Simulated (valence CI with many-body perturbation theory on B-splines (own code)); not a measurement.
## Energy levels of Md95+

Computed by relativistic CI+MBPT: four valence electrons over a frozen Dirac-Fock core [He], radial functions for each j: 11 s, 11 p, 10 d, 8 f, 5 g, 2 h, with the one-electron correlation potential Σ1, the two-electron term Σ2, the three-electron term Σ3, Breit, model QED; selected CI, second order for the rest, scaled by the run's own slope (own B-spline code, finite nucleus).

The last digits are not significant, and no measured levels were compared; by estimate large intervals hold to a few tenths of a per cent, small ones and those within an open d or f shell to about a per cent. Among the levels kept, up to 1000 cm⁻¹ of a level comes from second order outside the variational space, and about a tenth of that is noise between levels of different J, which matters for small intervals.

Levels 136 to 160 of 160, with energies above the lowest level, (2s^2 2p1/2^2) J=0. "Leading %" is the weight of the configuration and term that name the level; weights of strongly mixed levels are sums over their largest components and can fall short, so below about 35 % the name and the second component can differ from the true leading terms, or belong to a minority configuration. In the jj column 3d3/2^4 stands for four electrons in 3d with j = 3/2. Lifetimes count E1, E2, E3, M1 and M2 decay at the calculated energies, and are blank where another channel may lead or the interval is too uncertain; long ones can be off by a factor of two.

| No. | Configuration | Term | J | E (Ry) | Leading % | Lifetime | Leading jj | Second component |
| --- | --- | --- | --- | --- | --- | --- | --- | --- |
| 136 | 2s2p²3d | ³F | 3 | 2364.1 | 37 | 134 as | 2s 2p1/2 2p3/2 3d5/2 (99 %) | 34 % 2s2p²3d ⁵P |
| 137 | 2s2p²3d | ³D | 1 | 2366.0 | 38 | 192 as | 2s 2p1/2 2p3/2 3d5/2 (97 %) | 23 % 2s2p²3d ³P |
| 138 | 2s2p²3d | ³D | 3 | 2366.7 | 55 | 189 as | 2s 2p1/2 2p3/2 3d5/2 (97 %) | 20 % 2s2p²3d ¹F |
| 139 | 2s2p²3d | ³F | 4 | 2366.9 | 60 | 141 as | 2s 2p1/2 2p3/2 3d5/2 (100 %) | 19 % 2s2p²3d ¹G |
| 140 | 2s2p²3d | ¹D | 2 | 2367.6 | 35 | 207 as | 2s 2p1/2 2p3/2 3d5/2 (98 %) | 21 % 2s2p²3d ³P |
| 141 | 2s2p²3d | ³D | 1 | 2368.8 | 35 | 201 as | 2s 2p1/2 2p3/2 3d5/2 (81 %) | 30 % 2s2p²3d ¹P |
| 142 | 2s2p²3d | ³P | 0 | 2369.9 | 54 | 167 as | 2s 2p1/2 2p3/2 3d5/2 (97 %) | 40 % 2s2p²3d ¹S |
| 143 | 2p³3p | ³D | 3 | 2370.7 | 46 | 568 as | 2p1/2^2 2p3/2 3p3/2 (88 %) | 20 % 2p³3p ⁵P |
| 144 | 2p³3p | ³P | 1 | 2371.7 | 26 | 438 as | 2p1/2^2 2p3/2 3p3/2 (78 %) | 21 % 2p³3p ¹P |
| 145 | 2p³3p | ³P | 2 | 2374.2 | 27 | 442 as | 2p1/2^2 2p3/2 3p3/2 (83 %) | 14 % 2p³3p ¹D |
| 146 | 2s2p²3d | ³F | 4 | 2374.7 | 47 | 431 as | 2s 2p1/2 2p3/2 3d5/2 (100 %) | 30 % 2s2p²3d ³G |
| 147 | 2s2p²3d | ³D | 3 | 2375.0 | 40 | 647 as | 2s 2p1/2 2p3/2 3d5/2 (93 %) | 24 % 2s2p²3d ³F |
| 148 | 2s2p²3d | ¹F | 3 | 2376.3 | 43 | 123 as | 2s 2p1/2 2p3/2 3d5/2 (100 %) | 34 % 2s2p²3d ³F |
| 149 | 2s2p²3d | ³P | 1 | 2376.5 | 42 | 177 as | 2s 2p1/2 2p3/2 3d5/2 (100 %) | 23 % 2s2p²3d ³S |
| 150 | 2s2p²3d | ³P | 2 | 2376.8 | 42 | 133 as | 2s 2p1/2 2p3/2 3d5/2 (88 %) | 16 % 2s2p²3d ³D |
| 151 | 2s2p²3d | ³D | 2 | 2376.9 | 39 | 168 as | 2s 2p1/2 2p3/2 3d5/2 (97 %) | 28 % 2s2p²3d ¹D |
| 152 | 2p³3p | ³P | 0 | 2377.9 | 65 | 677 as | 2p1/2^2 2p3/2 3p3/2 (96 %) | 31 % 2p³3p ¹S |
| 153 | 2p³3d | ³D° | 2 | 2379.2 | 33 | 919 as | 2p1/2^2 2p3/2 3d3/2 (99 %) | 19 % 2p³3d ³F° |
| 154 | 2p³3d | ³F° | 3 | 2380.0 | 27 | 1.37 fs | 2p1/2^2 2p3/2 3d3/2 (99 %) | 22 % 2p³3d ³G° |
| 155 | 2p³3d | ³D° | 1 | 2380.5 | 37 | 501 as | 2p1/2^2 2p3/2 3d3/2 (99 %) | 27 % 2p³3d ³P° |
| 156 | 2p³3d | ³P° | 0 | 2381.4 | 66 | 2.32 fs | 2p1/2^2 2p3/2 3d3/2 (99 %) | 23 % 2p³3d ⁵D° |
| 157 | 2p³3d | ³F° | 4 | 2410.1 | 52 | 2.67 fs | 2p1/2^2 2p3/2 3d5/2 (99 %) | 23 % 2p³3d ⁵D° |
| 158 | 2p³3d | ³D° | 2 | 2411.4 | 33 | 233 as | 2p1/2^2 2p3/2 3d5/2 (99 %) | 22 % 2p³3d ¹D° |
| 159 | 2p³3d | ³D° | 3 | 2413.0 | 49 | 108 as | 2p1/2^2 2p3/2 3d5/2 (99 %) | 14 % 2p³3d ¹F° |
| 160 | 2p³3d | ¹P° | 1 | 2414.7 | 31 | 157 as | 2p1/2^2 2p3/2 3d5/2 (99 %) | 28 % 2p³3d ³P° |

Where two levels of one J and parity lie close, their mixing, g and order are uncertain.

Run time: the calculation behind this took 76 s (wall time) on one thread of AMD EPYC 7R43 (Zen 3). The host was shared, so the time is rough.
